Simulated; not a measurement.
Consider the substitution at a C–Si bond: `[AlH2][SiH2]C[SiH3]` + `OB[SiH3]` → `[SiH3]BOC[SiH3]` + `[AlH2][SiH3]`.

Computed with an electronic-structure code on PBE0-D4/def2-TZVP structures; ΔE is electronic, products minus reactants. CBS: MP2 limit from def2 TZ/QZ plus the TZ coupled-cluster correction, frozen cores. This one scheme is used for every species. Each species was taken in one conformer, which may not be the lowest.

| level | ΔE (kJ/mol) |
| --- | --- |
| SCS-MP2/def2-QZVPP | 117.7 |
| MP2/CBS(def2) | 131.4 |

**Question.** What does CCSD(T)/CBS give? (Best estimate.)

**Answer.** Computed: +120.1 kJ/mol. The listed levels differ from it by -2.4, 11.3 kJ/mol.

Largest T1 diagnostic among the species: 0.015.

From PBE to PBE0 (25 % exact exchange), in def2-TZVPP and without D4, ΔE moves by +4.7 kJ/mol. The D4 term adds +7.8 kJ/mol with B3LYP and +4.0 kJ/mol with PBE0; it sums over pairs of atoms, weighted by their polarisabilities, and B3LYP, whose exchange is more repulsive, gets the larger term. In def2-TZVPP, CCSD(T) changes the Hartree–Fock value by +23.7 kJ/mol (the triples alone add +2.8 kJ/mol) and MP2 changes it by +34.9 kJ/mol.

B3LYP here is the variant with VWN-RPA as its local correlation; programs differ in this.

CCSD(T)/CBS has its own doubt, a few kJ/mol and more with outer-core shells, so smaller differences from it don't rank the levels.

Wall-clock times of runs on species here (7 to 14 atoms): PBE0-D4/def2-TZVPP single point (4 runs), 1.7 to 4.7 s each; PBE0-D4/def2-TZVP relaxation (4 runs), 5.5 to 44 s each; MP2/def2-QZVPP single point (3 runs), 11 to 46 s each; CCSD(T)/def2-TZVPP single point (4 runs), 9 s to 18 min each. They ran on 2 to 4 threads of Arm Neoverse V1 (where recorded). Some hosts were shared, and the program was a development build.
